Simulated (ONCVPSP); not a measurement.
## Plane-wave convergence, ONCV potential for uranium

U (Z = 92), optimised norm-conserving Vanderbilt (ONCV), made with ONCVPSP 4.0.1 (PBE, scalar-relativistic). Core [Xe] 4f14 5d10, reference 5f3 6s2 6p6 6d1 7s2. Waves: 6s+7s: rc 2.45 bohr, ncon 3, nbas 8, qcut 4.9 1/bohr, 2 projectors; 6p: rc 2.40 bohr, ncon 4, nbas 7, qcut 6.7 1/bohr, 2 projectors, debl 1.4 Ha; 6d: rc 3.60 bohr, ncon 5, nbas 10, qcut 4.2 1/bohr, 1 projector; 5f: rc 1.85 bohr, ncon 4, nbas 9, qcut 8.3 1/bohr, local. Local part: the f channel. Core correction: Teter function, fcfact 4.25, rcfact 1.3.

Task: For each optimised wave give the share of its norm inside rc, the residual kinetic energy above qcut (Ha) and the cutoffs (Ha) for errors of 10, 1, 0.1 and 0.01 mHa per electron.

Result:

```
         wave  norm inside rc  residual KE  10 mHa  1 mHa  0.1 mHa  0.01 mHa
           6s           0.968      1.9e-06     5.3    8.0      9.6      11.2
           7s           0.090      2.8e-06     3.0    7.6      9.6      11.3
           6p           0.840      8.0e-08     8.9   12.6     15.5      17.8
p projector 2           0.070      5.1e-08     6.8   12.1     15.4      18.1
           6d           0.664      3.0e-08     3.4    4.8      6.0       6.9
           5f           0.761      5.2e-05    25.7   29.7     33.9      86.8
```

The occupied waves need 30 Ha and 34 Ha for 1 and 0.1 mHa. Note: ghosts flagged at negative energy: s at -46.4 eV; GHOST(+) flagged for p at 203.5 eV. A true bound ghost makes a file unfit for plane-wave use. 2 of 4 tests not solved or not reliable.

Timing: the ONCVPSP run behind this needed 7.7 s (wall time) on one thread (processor not recorded).
